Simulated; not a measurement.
Ideal-gas functions of F2HOSn (`[OH][Sn]([F])[F]`) radical at 500 K and 1 bar, from a frequency run at PBE0-D4/def2-TZVP.

Molar mass 173.71 g/mol, point group C1 (symmetry number 1), electronic degeneracy 2, moments of inertia 107.986, 110.839, 175.625 u Å². Harmonic wavenumbers (cm⁻¹, unscaled): 107, 153, 184, 211, 595, 608, 620, 840, 3850.

Use S(trans) = R[1.5 ln M + 2.5 ln T − 1.1517]; rotational temperatures θ = 24.2544 K / I; S(rot) = R[ln(√π/σ · √(T³/θAθBθC)) + 1.5]; for each mode x = 1.438777 ν̃/T, S = R[x/(eˣ − 1) − ln(1 − e⁻ˣ)] and H = RT x/(eˣ − 1); 1 cm⁻¹ = 0.0119627 kJ/mol; R = 8.31446 J/(mol·K).

Task: By hand: the entropy, in J/(mol·K).

Result: Translation 183.9. Rotation: θ = 0.2246, 0.2188, 0.1381 K, giving 115.5. Vibration, mode by mode: 18.14, 15.20, 13.70, 12.59, 4.79, 4.65, 4.52, 2.74, 0.00, in all 76.3. Electronic 5.8. Sum 381.5 J/(mol·K).

Task: By hand: H − E and G − E in kJ/mol, counted from the electronic energy.

Result: Zero-point energy ½ × 7168 × 0.0119627 = 42.9; thermal vibration 18.6; translation, rotation and pV give 4 RT = 16.6. H − E = 78.1 kJ/mol, and G − E = 78.1 − 500 × 381.5/1000 = -112.7 kJ/mol.

Vibration gives 20 % of the entropy, 18.1 J/(mol·K) of it from the mode under 150 cm⁻¹: soft modes count most, and the harmonic formula is weakest for them. The sum counts one conformer and one mirror image; others add a mixing term.

Wall-clock times of runs on this molecule (5 atoms): PBE0-D4/def2-TZVP relaxation, 26 s; PBE0-D4/def2-TZVP vibrational analysis, 57 s. They ran on 4 threads of Arm Neoverse V1. The hosts were shared, so the times are rough. The program was a development build.
